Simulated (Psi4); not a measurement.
C7H11Pt (SMILES [CH3][Pt+][CH3].c1cc[cH-]c1), doublet, at a GFN2-xTB geometry (such geometries of metal compounds can be far from the true shape) (the multiplicity is a formal guess) (core potentials on Pt). Base run: CAM-B3LYP/def2-SVP (Psi4).

Geometry (Å):
```xyz
19

Pt     0.2031     0.2570     0.0111
C     -0.1111    -2.0571     0.1648
C     -0.5765    -1.6477    -1.1145
C     -1.6812    -0.7782    -0.9215
C     -1.9049    -0.6597     0.4614
C     -0.9270    -1.4550     1.1368
H      0.6407    -2.8084     0.3465
H     -0.2251    -2.0226    -2.0637
H     -2.3231    -0.3979    -1.6998
H     -2.7395    -0.1610     0.9292
H     -0.9071    -1.6563     2.1966
C      2.0522     0.6399     0.7678
H      2.2567    -0.1454     1.5037
H      2.1710     1.6094     1.2555
H      2.8083     0.5724    -0.0224
C      0.1694     2.1791    -0.6551
H     -0.3349     2.7981     0.0973
H     -0.4417     2.1875    -1.5646
H      1.1280     2.6474    -0.8805
```
Charge 0, spin multiplicity 2.
Orbitals are unrestricted.
All else is at Psi4's defaults (density fitting).
Base energy -392.23439 Eh.

Each row names what was changed in the base input (with any setting that the change needs).

| change | ΔE vs base (mEh) | SCF cycles | grid points | basis functions | outcome |
|---|---|---|---|---|---|
| base | 0.000 | 11 | 400970 | 185 | converged |
| dft_nuclear_scheme = stratmann | -0.007 | 11 | 368391 | 185 | converged |
| scf_type = pk | - | - | - | 185 | cut at the time limit |
| dft_radial_points = 35 | -0.098 | 11 | 190395 | 185 | converged |
| level_shift = 1.0 | 0.000 | 11 | 400970 | 185 | converged |
| scf_type = dfdirj+link | - | - | - | - | input refused |
| d_convergence = 1e-10 | - | - | - | 185 | cut at the time limit |

Open shells are given as the SCF converged; they aren't shown to be the lowest states, and a large step between rows can be another state.

- scf_type = dfdirj+link: ended with `psi4.driver.p4util.exceptions.ValidationError: SCF: SCF_TYPE (DFDIRJ+LINK) not supported for range-separated functionals, plese use SCF_TYPE = 'DF' to automatically select the correct JK build.`
